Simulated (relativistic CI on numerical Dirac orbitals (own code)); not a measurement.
Crystal-field levels of Cf⁴⁺, 5f8

Calculated by Dirac-Coulomb-Breit CI, separate exchange-only KLI orbitals for each configuration, model QED (radiative potential, 1s self-energy scaled to tabulated hydrogen-like ionisation energies), valence Slater integrals scaled by 0.85, one configuration in a parametric crystal field (own radial code).

Field parameters in Wybourne normalisation. The field is a parameter set, without covalency.

S and J are read from ⟨S²⟩ = S(S + 1) and ⟨J²⟩ = J(J + 1) of each level; they are not fictitious spins.

D3h, B20 = 3890, B40 = 920, B60 = -90, B66 = 2300 cm⁻¹, the lowest 16 levels:

| E (cm⁻¹) | Degeneracy | S | J |
| --- | --- | --- | --- |
| 0.0 | 1 | 2.71 | 5.98 |
| 6.9 | 1 | 2.71 | 5.98 |
| 508 | 2 | 2.71 | 5.98 |
| 983 | 2 | 2.72 | 5.98 |
| 1355 | 1 | 2.72 | 5.97 |
| 1471 | 1 | 2.70 | 5.99 |
| 1760 | 2 | 2.71 | 5.98 |
| 1982 | 2 | 2.70 | 5.98 |
| 2060 | 1 | 2.70 | 5.98 |
| 5394 | 1 | 2.53 | 4.21 |
| 5440 | 2 | 2.53 | 4.22 |
| 5960 | 2 | 2.53 | 4.25 |
| 6106 | 1 | 2.43 | 4.01 |
| 6252 | 2 | 2.45 | 4.06 |
| 6333 | 1 | 2.46 | 4.07 |
| 6579 | 2 | 2.73 | 4.79 |

D3h, B20 = -580, B40 = 550, B60 = -2810, B66 = 1070 cm⁻¹, the lowest 10 levels:

```csv
E (cm⁻¹),Degeneracy,S,J
0.0,1,2.71,5.99
11.8,2,2.71,5.99
32.8,2,2.71,5.99
59.2,1,2.71,6.00
69.1,1,2.70,6.00
93.9,2,2.71,6.00
159,2,2.72,6.00
346,1,2.71,6.00
347,1,2.71,6.00
4671,1,2.45,4.05
```

The next free-ion level lies 4887 cm⁻¹ above the lowest; the field splits the ground level into components whose J stays near 6 as long as their spread is small against that gap.

Levels of this model without a field, named by their leading LS term: ⁷F6 0, ⁷F4 4887, ⁷F5 5866, ⁷F3 8880, ⁷F2 9318, ⁷F1 11298, ⁷F0 11547, ³H6 17137 cm⁻¹.
